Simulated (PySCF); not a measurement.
Screening by computed properties: pick the candidate that meets the target.

Species are written as SMILES; each is one conformer at its optimised geometry, gas phase, non-relativistic unless stated. Electronic properties by PySCF.

The conformers computed, where there is a choice (atom-mapped SMILES and torsion angles):
- `[CH3:1][CH2:2][C@H:3]([CH3:4])[C:5]([CH3:6])[CH3:7]`: C1–C2–C3–C4 -178°, C2–C3–C5–C6 -125°
- `[SiH3:1][CH2:2][C@H:3]1[CH:4][O:5][SiH2:6][O:7]1`: Si1–C2–C3–C4 -158°
- `[F:1][C@@H:2]1[CH:3]=[C:4]([C:5]([F:6])([F:7])[F:8])[S+:9][CH2:10]1`: C3–C4–C5–F6 13°
- `[CH3:1][C+:2]([F:3])[CH:4][CH:5]=[O:6]`: C1–C2–C4–C5 -1°, C2–C4–C5–O6 -7°

(1) Wanted: smallest rotational constant above 1.3 GHz (GFN2-xTB) and isotropic g value above 2.003 (unrestricted B3LYP/pcH-1, mean-field spin–orbit), at GFN2-xTB geometries. Which candidate meets both?
A. `[SiH3]C[C@H]1[CH]O[SiH2]O1` [radical]
B. `C[C](C)[C@@H](C)CC` [radical]
C. `F[C@@H]1C=C(C(F)(F)F)[S+]C1` [radical]
D. `C[C+](F)[CH]C=O` [radical]

## Answers

(1) D. Computed values:
```csv
species,smallest rotational constant,isotropic g value
F[C@@H]1C=C(C(F)(F)F)[S+]C1 [radical],0.627 GHz,2.01033
[SiH3]C[C@H]1[CH]O[SiH2]O1 [radical],0.995 GHz,2.00318
C[C](C)[C@@H](C)CC [radical],1.631 GHz,2.00265
C[C+](F)[CH]C=O [radical],2.010 GHz,2.00786
```

Cost: 4 timed runs behind this (inputs of 11 to 22 atoms) needed 34 s to 2.7 min of wall time each, on one thread of Arm Neoverse V1 or Arm Neoverse V2. The hosts were shared with other jobs.
